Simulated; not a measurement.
Reactions of CH$_{6}$ClGaSi, SMILES `C[SiH2][GaH][Cl]`.

Program: an electronic-structure code. Geometries: PBE0-D4/def2-TZVP. ΔE: electronic, gas phase. CCSD(T)/CBS is the MP2 limit (def2-TZVPP, def2-QZVPP) plus CCSD(T) − MP2 in def2-TZVPP, frozen cores. This one scheme is used for every species. DFT in def2-TZVPP. def2 core potentials past Kr. For Ga, Ge, Hf outer-core shells are correlated without core-valence functions, which leaves a few kJ/mol of doubt a bond. Scalar relativity is left out up to krypton. One conformer a species, not always the lowest. Close contacts that the SMILES don't draw, and that count in the energies: Ga···Cl 2.76 Å in `ClC[SiH2][GaH2]`.

| reaction | r2SCAN-D4 (kcal/mol) | HF/CBS(def2) (kcal/mol) | ωB97M-V (kcal/mol) | CCSD(T)/CBS(def2) (kcal/mol) |
| --- | --- | --- | --- | --- |
| `C[SiH2][GaH][Cl]` + `N#CC(F)(F)F` → `N#[C][GaH][Cl]` + `C[SiH2]C(F)(F)F` | -13.6 | -18.6 | -16.3 | -16.0 |
| `C[SiH2][GaH][Cl]` + `N=CF` → `C[SiH2]/N=C/F` + `[Cl][GaH2]` | -8.5 | -13.1 | -9.7 | -8.2 |
| `C[SiH2][GaH][Cl]` + `C[N](C)[Hf]([OH])([Cl])[N](C)C` → `C[O][Hf]([Cl])([N](C)C)[N](C)C` + `[SiH3][GaH][Cl]` | 20.5 | 16.8 | 20.5 | 20.8 |
| `C[SiH2][GaH][Cl]` + CH₃OH → `CO[SiH2]C` + `[Cl][GaH2]` | -17.3 | -23.6 | -18.9 | -17.4 |
| `C[SiH2][GaH][Cl]` + `B[SiH2]OC[SiH3]` → `[BH2][GaH][SiH2]C` + `[SiH3]CO[SiH2]Cl` | 2.0 | 5.3 | 1.8 | 1.4 |
| `C[SiH2][GaH][Cl]` + `N=C=O` → `O=C=[N][GaH][Cl]` + `C[SiH3]` | -14.8 | -23.2 | -15.9 | -16.2 |
| `C[SiH2][GaH][Cl]` + `NBS` → `[SiH3][GaH][Cl]` + `CNBS` | 17.3 | 14.9 | 17.0 | 16.9 |
| `C[SiH2][GaH][Cl]` + `CSP` → `C[SiH2]SP` + `[CH3][GaH][Cl]` | -22.2 | -22.3 | -23.1 | -23.3 |
| `C[SiH2][GaH][Cl]` + `FC#[C][GeH3]` → `C[SiH2][Ga]([F])[Cl]` + `C#[C][GeH3]` | -54.5 | -57.1 | -54.6 | -57.5 |
| `C[SiH2][GaH][Cl]` → `ClC[SiH2][GaH2]` | 48.5 | 54.1 | 47.3 | 47.8 |

Largest T1 diagnostic: 0.018, for `N=C=O`.

Wall times of runs on species here (4 to 25 atoms): PBE0-D4/def2-TZVPP single point (27 runs), 0.6 to 16 s each on 2 to 4 threads, plus one NVIDIA H100 GPU for 2 of the runs; PBE0-D4/def2-TZVP vibrational analysis (23 runs), 6 s to 4.2 min each on 2 to 4 threads, plus one NVIDIA H100 GPU for one of the runs. They ran on various AMD EPYC, Arm Neoverse and Intel Xeon processors (where recorded). Some hosts and some GPUs were shared, and the program was a development build.
